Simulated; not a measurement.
Reactions of CH4FGaS (`[F][GaH][CH2]S`).

Calculated with an electronic-structure code (gas phase, PBE0-D4/def2-TZVP geometries, no zero-point term in ΔE). CCSD(T)/CBS is the MP2 limit (def2-TZVPP, def2-QZVPP) plus CCSD(T) − MP2 in def2-TZVPP, frozen cores. This one scheme is used for every species. DFT in def2-TZVPP. def2 core potentials past Kr. For Ga, Sn outer-core shells are correlated without core-valence functions, which leaves a few kJ/mol of doubt a bond. Scalar relativity is left out up to krypton. Each species was taken in one conformer, which may not be the lowest. Close contacts that the SMILES don't draw, and that count in the energies: S···Ga 2.77 Å in `[F][GaH][CH2]S`; Ga···S 2.62 Å in `S[CH2][GaH2]`.

```tsv
reaction	CCSD/CBS(def2) (eV)	B2PLYP (eV)	r2SCAN-D4 (eV)	ωB97X-V (eV)
`[F][GaH][CH2]S` + H–F → `[F][GaH][F]` + CH₃SH	-0.94	-1.09	-1.00	-1.07
`[F][GaH][CH2]S` + `OCF` → `FCOCS` + `[F][GaH2]`	0.80	0.72	0.76	0.65
`[F][GaH][CH2]S` + H₂ → CH₃SH + `[F][GaH2]`	-0.27	-0.32	-0.20	-0.32
`[F][GaH][CH2]S` + `F[CH]([SiH3])[SnH3]` → `S[CH2][GaH2]` + `F[SiH2][CH](F)[SnH3]`	-0.43	-0.36	-0.38	-0.36
```

Problem. Give the CCSD(T)/CBS values in the same order. (Estimate.)

Solution. The program gave: -0.89, 0.82, -0.19, -0.42 eV.

Largest T1 diagnostic: 0.015, for `[F][GaH][F]`.

Wall times of runs on species here (2 to 11 atoms): PBE0-D4/def2-TZVPP single point (11 runs), 0.05 to 5.5 s each; PBE0-D4/def2-TZVP vibrational analysis (10 runs), 0.15 s to 6.5 min each. They ran on 2 to 4 threads of various AMD EPYC, Arm Neoverse and Intel Xeon processors (where recorded). Some hosts were shared, and the program was a development build.
